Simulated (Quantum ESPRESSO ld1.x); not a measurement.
The mean radii <r> (bohr) of the occupied orbitals of an atom or ion are listed with their occupations. Method: scalar-relativistic Kohn-Sham, exchange-only LDA, spin-polarised, spherical densities, point nucleus; computed with ld1.x of Quantum ESPRESSO 7.5.

orbital  occ.      <r>
1s up       1  0.01456
1s down     1  0.01456
2s up       1  0.06120
2s down     1  0.06120
2p up       3  0.05641
2p down     3  0.05641
3s up       1   0.1579
3s down     1   0.1579
3p up       3   0.1612
3p down     3   0.1612
3d up       5   0.1463
3d down     5   0.1463
4s up       1   0.3440
4s down     1   0.3440
4p up       3   0.3690
4p down     3   0.3690
4d up       5   0.3845
4d down     5   0.3845
4f up       7   0.3878
4f down     7   0.3878
5s up       1   0.7310
5s down     1   0.7307
5p up       3   0.8254
5p down     3   0.8246
5d up       5   0.9946
5d down     5   0.9917
6s up       1    1.648
6p up       3    2.021
6p down     3    2.019
6d up       1    3.070

Name the element and its charge. Open shells, if any, are filled with parallel spins first.

Answer. Z = 88, radium, charge +2: Ra2+ in [Xe] 4f14 5d10 6s1 6p6 6d1. The 1s radius gives Z: for a bare nucleus <r> = (2 gamma + 1)/(2Z) with gamma = sqrt(1 - (Z/c)^2), 0.01439 bohr for Z = 88, and screening makes it slightly larger (0.01456 here). The occupations add up to 86, and the charge is Z minus that.

Cost: the run behind this took 1.6 s on one thread (processor not recorded).
